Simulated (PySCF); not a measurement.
# A ladder of Hamiltonians for Lr⁹⁷⁺ (lawrencium, charge +97)

Occupied: 1s1/2, 2s1/2, 2p1/2. Hartree-Fock calculated with PySCF 2.14 in an uncontracted even-tempered set (18 s from 35 bohr⁻², ratio 2.3; 16 p from 42 bohr⁻², ratio 2.3), Gaussian nucleus throughout. NR is non-relativistic, sf-X2C the spin-free one-electron X2C Hamiltonian, X2C adds the bare one-electron spin-orbit term, X2C-SNSO screens it by Boettger's factors, DC is four-component Dirac-Coulomb, and the Gaunt and Breit terms are added at first order (total energies over the DC spinors, levels after relaxing the spinors in that mean field). QED terms are absent. Levels marked empty are virtual spinors of this ion.

```
Hamiltonian  E (hartree)
        X2C  -18941.1933
   X2C-SNSO  -18929.4712
         DC  -18948.6487
   DC+Gaunt  -18915.2411
   DC+Breit  -18916.7965
```

| level (eV) | X2C | X2C-SNSO | DC | DC+Gaunt | DC+Breit |
| --- | --- | --- | --- | --- | --- |
| 1s1/2 | -167330.4 | -167339.8 | -167582.3 | -166927.0 | -166947.3 |
| 2s1/2 | -42155.9 | -42158.6 | -42201.5 | -42123.9 | -42131.2 |
| 2p1/2 | -41813.2 | -41655.4 | -41719.4 | -41563.2 | -41576.6 |
| 2p3/2 (empty) | -33902.6 | -33934.4 | -33944.8 | -33885.2 | -33899.1 |
| 3s1/2 (empty) | -17366.5 | -17367.1 | -17378.2 | -17357.1 | -17360.2 |

Question: How large are the two-electron picture-change error of X2C and the Breit correction in the total energy?

Answer: X2C-1e lies 7.4554 hartree above Dirac-Coulomb; Gaunt adds 33.4076 and the full Breit term 31.8522 hartree.

Weight of the small component: 1s1/2 0.167, 2s1/2 0.0420, 2p1/2 0.0421, 2p3/2 0.0342, 3s1/2 0.0171.

Koopmans' value for the highest occupied level at DC+Breit: 41576.6 eV, against an ionisation energy of 41600 ± 400 eV (theoretical estimate listed by NIST; NIST Atomic Spectra Database, ionization energies); the former lacks relaxation, correlation, QED and recoil.

The whole ladder took 98 s of wall time on 1 thread of AMD EPYC 9R45 96-Core Processor (shared host), launched as `OMP_NUM_THREADS=1 python relrun2.py TASK.json OUT` (a driver that calls PySCF for each Hamiltonian).
